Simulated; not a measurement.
Reaction (substitution at a C–Ge bond): `C[CH2][Ge][O]C` + `[NH2][AlH2]` → `CC[NH][AlH2]` + `C[O][GeH]`

Gas-phase electronic energies from the program, PBE0-D4/def2-TZVP geometries. CBS: MP2 limit from def2 TZ/QZ plus the TZ coupled-cluster correction, frozen cores. This one scheme is used for every species. Functionals use def2-TZVPP. For Ge outer-core shells are correlated without core-valence functions, which leaves a few kJ/mol of doubt a bond. Scalar relativity is left out up to krypton. Each species was taken in one conformer, which may not be the lowest.

```csv
level,ΔE (eV)
PBE-D4,0.63
B97M-V,0.58
PBE0-D4,0.64
BHLYP-D4,0.61
CAM-B3LYP-D4,0.60
PBE0,0.62
LC-ωPBE,0.64
HF/CBS(def2),0.52
```

Task: What does CCSD(T)/CBS give? (Best estimate.)

Result: Computed: +0.72 eV. The listed levels differ from it by -0.09, -0.14, -0.08, -0.11, -0.12, -0.10, -0.08, -0.20 eV.

Task: What do rigid-rotor, harmonic-oscillator terms from PBE0-D4/def2-TZVP frequencies (298.15 K, 1 bar) make of the CCSD(T)/CBS value? (Estimate.)

Result: Computed: ΔZPE = -0.02 eV, ΔH = +0.68 eV, ΔS = -9 J/(mol·K), ΔG = +0.70 eV. Modes under 50 cm⁻¹ make the entropy rough.

Largest T1 diagnostic among the species: 0.016.

At CCSD(T), def2-SVP lies −0.26 eV from the extrapolated value and def2-TZVPP −0.05 eV. In def2-TZVPP, CCSD(T) changes the Hartree–Fock value by +0.14 eV (the triples alone add +0.01 eV) and MP2 changes it by +0.22 eV. Leaving LDA and LC-ωPBE aside and taking each functional with its dispersion term where it has one, the values, not all of them listed here, spread over 0.10 eV, from B97M-V to r2SCAN-D4.

CCSD(T)/CBS has its own doubt, a few kJ/mol and more with outer-core shells, so smaller differences from it don't rank the levels.

Wall-clock times of runs on species here (6 to 13 atoms): PBE-D4/def2-TZVPP single point (4 runs), 1.7 to 7.5 s each on 2 threads, plus one NVIDIA H100 GPU for one of the runs; PBE0-D4/def2-TZVP vibrational analysis (4 runs), 46 s to 3.7 min each on 2 threads, plus one NVIDIA H100 GPU for one of the runs. They ran on AMD EPYC 7R13 or Arm Neoverse V1 (where recorded). Some hosts and some GPUs were shared, so the times are rough. The program was a development build.
